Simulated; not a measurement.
Relaxation of F2H2O2Si2 (drawn as O[Si@@]1(F)O[Si@@H]1F). Method: PBE0/def2-TZVP, restricted.

Input:
```yaml
crystal:
  periodic: [false, false, false]
  atoms:
    - { symbol: O, position_ang: [0.6056, 0.8475, 0.7347] }
    - { symbol: O, position_ang: [-1.8196, -0.5208, 1.0389] }
    - { symbol: F, position_ang: [-1.5526, 1.7413, -0.7638] }
    - { symbol: Si, position_ang: [1.2444, -0.2422, -0.432] }
    - { symbol: Si, position_ang: [-0.8518, 0.3823, -0.0531] }
    - { symbol: F, position_ang: [2.0531, 0.6239, -1.6316] }
    - { symbol: H, position_ang: [-1.5833, -1.4655, 0.8588] }
    - { symbol: H, position_ang: [1.9043, -1.3665, 0.2482] }
basis:
  gaussian: { orbitals: def2-TZVP }
hamiltonian:
  xc: pbe0
magnetization:
  spin_polarized: false
relax:
  f_tol: 0.004
  max_steps: 150
  escape_saddle: false
```

Output:

```
[...]
these checks for a lower state are left out or cut short: starts, cluster_reference, orbital_swaps, neighbouring_geometries, increment
integrals: 0.14 GiB planned
1238 factors; their error is unknown
mean field: 1.22 GiB planned
mean field -25310.17626768 eV, -930.1318219837 hartree, gradient 1.3e-5 eV, S^2 0.000000; 0 other end points of the search recorded, 0 dependent functions left out
the calculation of the forces begins
reference -25310.17629694 eV, -930.1318230588 hartree; 32, 32 occupied and 178, 178 virtual orbitals, 1238 factors
relax step   5: F+E_penalty+E_count = -25310.17626768 eV  Δ(F+E_penalty+E_count) = -2.511e-2 eV  max|allowed force component| = 2.280e-1 eV/Å  Δτ_max = 0.0430 Å  (32 SCF iters, accepted)
these checks for a lower state are left out or cut short: starts, cluster_reference, orbital_swaps, neighbouring_geometries, increment
integrals: 0.14 GiB planned
1238 factors; their error is unknown
mean field: 1.22 GiB planned
mean field -25310.18725017 eV, -930.1322255825 hartree, gradient 1.9e-5 eV, S^2 0.000000; 0 other end points of the search recorded, 0 dependent functions left out
the calculation of the forces begins
reference -25310.18727946 eV, -930.1322266589 hartree; 32, 32 occupied and 178, 178 virtual orbitals, 1238 factors
relax step   6: F+E_penalty+E_count = -25310.18725017 eV  Δ(F+E_penalty+E_count) = -1.098e-2 eV  max|allowed force component| = 5.451e-1 eV/Å  Δτ_max = 0.0902 Å  (31 SCF iters, accepted)
these checks for a lower state are left out or cut short: starts, cluster_reference, orbital_swaps, neighbouring_geometries, increment
integrals: 0.14 GiB planned
1238 factors; their error is unknown
mean field: 1.22 GiB planned
mean field -25310.18863100 eV, -930.1322763273 hartree, gradient 1.4e-5 eV, S^2 0.000000; 0 other end points of the search recorded, 0 dependent functions left out
the calculation of the forces begins
reference -25310.18866031 eV, -930.1322774044 hartree; 32, 32 occupied and 178, 178 virtual orbitals, 1238 factors
relax step   7: F+E_penalty+E_count = -25310.18863100 eV  Δ(F+E_penalty+E_count) = -1.381e-3 eV  max|allowed force component| = 1.004e0 eV/Å  Δτ_max = 0.0387 Å  (31 SCF iters, accepted)
these checks for a lower state are left out or cut short: starts, cluster_reference, orbital_swaps, neighbouring_geometries, increment
integrals: 0.14 GiB planned
1238 factors; their error is unknown
mean field: 1.22 GiB planned
mean field evaluation 64: about -25310.2013 eV, gradient 2.6e-1 eV
mean field -25310.20142728 eV, -930.1327465818 hartree, gradient 1.9e-5 eV, S^2 0.000000; 0 other end points of the search recorded, 0 dependent functions left out
the calculation of the forces begins
reference -25310.20145658 eV, -930.1327476586 hartree; 32, 32 occupied and 178, 178 virtual orbitals, 1238 factors
relax step   8: F+E_penalty+E_count = -25310.20142728 eV  Δ(F+E_penalty+E_count) = -1.280e-2 eV  max|allowed force component| = 9.342e-1 eV/Å  Δτ_max = 0.0840 Å  (31 SCF iters, accepted)
these checks for a lower state are left out or cut short: starts, cluster_reference, orbital_swaps, neighbouring_geometries, increment
integrals: 0.14 GiB planned
1238 factors; their error is unknown
mean field: 1.22 GiB planned
mean field -25310.21814670 eV, -930.1333610092 hartree, gradient 1.8e-5 eV, S^2 0.000000; 0 other end points of the search recorded, 0 dependent functions left out
the calculation of the forces begins
reference -25310.21817604 eV, -930.1333620873 hartree; 32, 32 occupied and 178, 178 virtual orbitals, 1238 factors
relax step   9: F+E_penalty+E_count = -25310.21814670 eV  Δ(F+E_penalty+E_count) = -1.672e-2 eV  max|allowed force component| = 5.030e-2 eV/Å  Δτ_max = 0.1413 Å  (30 SCF iters, accepted)
these checks for a lower state are left out or cut short: starts, cluster_reference, orbital_swaps, neighbouring_geometries, increment
integrals: 0.14 GiB planned
1238 factors; their error is unknown
mean field: 1.22 GiB planned
mean field -25310.21836012 eV, -930.1333688522 hartree, gradient 1.5e-5 eV, S^2 0.000000; 0 other end points of the search recorded, 0 dependent functions left out
the calculation of the forces begins
reference -25310.21838949 eV, -930.1333699317 hartree; 32, 32 occupied and 178, 178 virtual orbitals, 1238 factors
relax step  10: F+E_penalty+E_count = -25310.21836012 eV  Δ(F+E_penalty+E_count) = -2.134e-4 eV  max|allowed force component| = 2.412e-2 eV/Å  Δτ_max = 0.0139 Å  (33 SCF iters, accepted)
these checks for a lower state are left out or cut short: starts, cluster_reference, orbital_swaps, neighbouring_geometries, increment
integrals: 0.14 GiB planned
1238 factors; their error is unknown
mean field: 1.22 GiB planned
mean field -25310.21840074 eV, -930.1333703449 hartree, gradient 1.5e-5 eV, S^2 0.000000; 0 other end points of the search recorded, 0 dependent functions left out
the calculation of the forces begins
reference -25310.21843010 eV, -930.1333714239 hartree; 32, 32 occupied and 178, 178 virtual orbitals, 1238 factors
relax step  11: F+E_penalty+E_count = -25310.21840074 eV  Δ(F+E_penalty+E_count) = -4.062e-5 eV  max|allowed force component| = 2.972e-2 eV/Å  Δτ_max = 0.0058 Å  (34 SCF iters, accepted)
these checks for a lower state are left out or cut short: starts, cluster_reference, orbital_swaps, neighbouring_geometries, increment
integrals: 0.14 GiB planned
1238 factors; their error is unknown
mean field: 1.22 GiB planned
mean field evaluation 96: about -25310.2184 eV, gradient 1.5e-5 eV
mean field -25310.21843784 eV, -930.1333717084 hartree, gradient 1.5e-5 eV, S^2 0.000000; 0 other end points of the search recorded, 0 dependent functions left out
the calculation of the forces begins
reference -25310.21846721 eV, -930.1333727878 hartree; 32, 32 occupied and 178, 178 virtual orbitals, 1238 factors
relax step  12: F+E_penalty+E_count = -25310.21843784 eV  Δ(F+E_penalty+E_count) = -3.710e-5 eV  max|allowed force component| = 2.515e-2 eV/Å  Δτ_max = 0.0059 Å  (35 SCF iters, accepted)
these checks for a lower state are left out or cut short: starts, cluster_reference, orbital_swaps, neighbouring_geometries, increment
integrals: 0.14 GiB planned
1238 factors; their error is unknown
mean field: 1.22 GiB planned
mean field -25310.21846090 eV, -930.1333725559 hartree, gradient 1.5e-5 eV, S^2 0.000000; 0 other end points of the search recorded, 0 dependent functions left out
the calculation of the forces begins
reference -25310.21849028 eV, -930.1333736354 hartree; 32, 32 occupied and 178, 178 virtual orbitals, 1238 factors
relax step  13: F+E_penalty+E_count = -25310.21846090 eV  Δ(F+E_penalty+E_count) = -2.306e-5 eV  max|allowed force component| = 6.688e-3 eV/Å  Δτ_max = 0.0051 Å  (35 SCF iters, accepted)
these checks for a lower state are left out or cut short: starts, cluster_reference, orbital_swaps, neighbouring_geometries, increment
integrals: 0.14 GiB planned
1238 factors; their error is unknown
mean field: 1.22 GiB planned
mean field -25310.21846372 eV, -930.1333726595 hartree, gradient 1.9e-5 eV, S^2 0.000000; 0 other end points of the search recorded, 0 dependent functions left out
the calculation of the forces begins
reference -25310.21849310 eV, -930.1333737390 hartree; 32, 32 occupied and 178, 178 virtual orbitals, 1238 factors
relax step  14: F+E_penalty+E_count = -25310.21846372 eV  Δ(F+E_penalty+E_count) = -2.820e-6 eV  max|allowed force component| = 2.485e-3 eV/Å  Δτ_max = 0.0013 Å  (24 SCF iters, accepted)
integrals: 0.14 GiB planned
1238 factors; their error is unknown
mean field: 1.22 GiB planned
mean field evaluation 128: about -25310.2185 eV, gradient 8.6e-5 eV
mean field -25310.21846372 eV, -930.1333726595 hartree, gradient 1.9e-5 eV, S^2 0.000000; 1 other end points of the search recorded, 0 dependent functions left out
the calculation of the forces begins
reference -25310.21849310 eV, -930.1333737390 hartree; 32, 32 occupied and 178, 178 virtual orbitals, 1238 factors
Total energy: -25310.21849310 eV, -930.1333737390 hartree
Atom 0 at     0.559644     0.694320     0.768221 Å, force    -0.002187    -0.000729    -0.002256 eV/Å
Atom 1 at    -1.984989    -0.485528     0.729584 Å, force    -0.000345    -0.000173    -0.000245 eV/Å
Atom 2 at    -1.572876     1.538987    -0.709738 Å, force    -0.000252     0.000800     0.000202 eV/Å
Atom 3 at     1.261729    -0.178724    -0.494306 Å, force     0.001037     0.001363     0.002485 eV/Å
Atom 4 at    -0.824071     0.301481    -0.078945 Å, force     0.001465     0.000105     0.000994 eV/Å
Atom 5 at     2.206256     0.687027    -1.432349 Å, force     0.000240    -0.000002    -0.001279 eV/Å
Atom 6 at    -1.728066    -1.225373     1.282810 Å, force     0.000121    -0.000307     0.000307 eV/Å
Atom 7 at     2.082474    -1.332191    -0.065176 Å, force    -0.000079    -0.001055    -0.000208 eV/Å
Dipole moment:     0.047348    -0.643553     0.170781 e Å
```

Vibrations at the relaxed geometry, end of the output:

```
Total energy: -25310.21849262 eV, -930.1333737217 hartree
Atom 0 at     0.559644     0.694320     0.768221 Å, force    -0.002076    -0.000777    -0.002219 eV/Å
Atom 1 at    -1.984989    -0.485528     0.729584 Å, force    -0.000361    -0.000178    -0.000245 eV/Å
Atom 2 at    -1.572876     1.538987    -0.709738 Å, force    -0.000207     0.000736     0.000170 eV/Å
Atom 3 at     1.261729    -0.178724    -0.494306 Å, force     0.001057     0.001422     0.002491 eV/Å
Atom 4 at    -0.824071     0.301481    -0.078945 Å, force     0.001339     0.000166     0.001002 eV/Å
Atom 5 at     2.206256     0.687027    -1.432349 Å, force     0.000213    -0.000001    -0.001295 eV/Å
Atom 6 at    -1.728066    -1.225373     1.282810 Å, force     0.000130    -0.000310     0.000292 eV/Å
Atom 7 at     2.082474    -1.332191    -0.065176 Å, force    -0.000096    -0.001058    -0.000194 eV/Å
Dipole moment:     0.047348    -0.643553     0.170781 e Å
Vibrations: 114.91 143.47 241.66 279.26 293.57 304.17 333.70 487.07 606.08 748.29 804.14 843.37 886.78 914.88 989.83 1019.40 2251.47 3922.16 cm⁻¹, zero-point energy 0.941301 eV
```

Outcome: the intended bonds are there; minimum. Bonds are judged by distance (1.2 times the sum of covalent radii, 1.32 for bridging hydrogen, 1.5 where pieces are held stiffly; atoms across a flat four-ring of two O, N, S or halogen bridges, and doubly bridged s-block atoms, are not joined).
